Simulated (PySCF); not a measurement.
This PySCF input asks for the NMR shieldings of `C#C[SiH2][Ge@@H]([CH3])[CH2]CN`, C5H13GeNSi; the geometry comes from GFN2-xTB.

```python
import basis_set_exchange as bse
import numpy as np
from pyscf import gto, dft
from pyscf.prop import nmr

atoms = """
C     2.243426    2.334856    1.125128
C     2.035942    1.636883    0.167681
Si    1.645643    0.504200   -1.247223
Ge    0.049462   -1.060063   -0.511066
C     0.925916   -2.669575    0.265919
C    -1.212202   -0.379795    0.878484
C    -2.209134    0.546543    0.208989
N    -1.470577    1.408724   -0.703089
H     2.441307    2.953610    1.953910
H     1.193551    1.349977   -2.354234
H     2.921381   -0.137559   -1.602537
H    -0.831350   -1.581876   -1.637802
H     1.613596   -3.129090   -0.439323
H     0.195950   -3.420011    0.557688
H     1.494090   -2.398915    1.153190
H    -0.649144    0.169669    1.636255
H    -1.732410   -1.190538    1.387837
H    -2.798705    1.107181    0.954640
H    -2.902337   -0.045805   -0.393816
H    -0.861057    2.019316   -0.166557
H    -2.102266    1.999211   -1.234547
"""
names = dict.fromkeys(["C", "Si", "Ge", "N", "H"], "pcSseg-1")
basis = {el: gto.basis.parse(bse.get_basis(n, elements=[el], fmt="nwchem")) for el, n in names.items()}
mol = gto.M(atom=atoms, basis=basis, charge=0, verbose=0)
mf = dft.RKS(mol, xc="PBE0")
mf.grids.level = 2
mf.grids.alignment = dft.numint.BLKSIZE   # the property module wants whole blocks of grid points
mf.conv_tol = 1e-9
mf.kernel()

calc = nmr.RKS(mf)   # GIAO
C = mf.mo_coeff
Co = C[:, mf.mo_occ > 0]
resp = mf.gen_response(singlet=True, hermi=2)
def vind(x):   # induced exchange potential for any number of trial vectors
    d = np.einsum("pi,xij,qj->xpq", C, 2 * x.reshape(-1, C.shape[1], Co.shape[1]), Co, optimize=True)
    return np.einsum("xpq,pi,qj->xij", resp(d - d.transpose(0, 2, 1)), C, Co, optimize=True).ravel()
mo1, _ = nmr.rhf.solve_mo1(calc, with_cphf=vind)
sigma = calc.kernel(mo1)
for i, s in enumerate(sigma):   # ppm
    w = np.linalg.eigvalsh((s + s.T) / 2)
    print("%2d %-2s iso %8.1f  s11 %8.1f  s22 %8.1f  s33 %8.1f" % (i, mol.atom_pure_symbol(i), w.mean(), *w))
```

Q: What are the results?

A: 
```
 0 C  iso     81.5  s11     -1.9  s22     -1.2  s33    247.7
 1 C  iso     99.4  s11      2.4  s22      7.0  s33    288.9
 2 Si iso    434.6  s11    413.6  s22    428.8  s33    461.4
 3 Ge iso   1484.8  s11   1422.2  s22   1474.2  s33   1558.1
 4 C  iso    190.2  s11    183.3  s22    191.5  s33    195.9
 5 C  iso    163.1  s11    130.5  s22    167.8  s33    191.1
 6 C  iso    142.4  s11    126.3  s22    143.5  s33    157.3
 7 N  iso    213.2  s11    184.5  s22    217.9  s33    237.3
 8 H  iso     29.7  s11     24.3  s22     24.8  s33     40.1
 9 H  iso     27.3  s11     24.3  s22     24.9  s33     32.7
10 H  iso     27.3  s11     23.3  s22     25.2  s33     33.3
11 H  iso     27.6  s11     21.0  s22     23.1  s33     38.7
12 H  iso     31.5  s11     26.0  s22     28.3  s33     40.3
13 H  iso     31.4  s11     25.8  s22     28.6  s33     39.9
14 H  iso     31.4  s11     26.1  s22     29.4  s33     38.8
15 H  iso     30.0  s11     26.9  s22     28.2  s33     35.0
16 H  iso     30.5  s11     24.8  s22     29.0  s33     37.6
17 H  iso     28.2  s11     22.5  s22     26.5  s33     35.5
18 H  iso     29.1  s11     24.9  s22     27.2  s33     35.2
19 H  iso     30.8  s11     25.1  s22     29.4  s33     38.1
20 H  iso     30.5  s11     22.9  s22     26.9  s33     41.8
```

These numbers come from an equivalent density-fitted implementation of the same equations, which agrees with the script to about 0.01 ppm for H and up to a few tenths of a ppm for heavy atoms, so last digits may differ.

Relativistic effects, spin–orbit coupling among them, are left out; they matter for Ge and for the light atoms bonded to it.

Size and cost of the density-fitted run: 232 basis functions, 100 s wall time on 1 thread of an Arm Neoverse N1, shared host; peak memory 1.1 GiB.
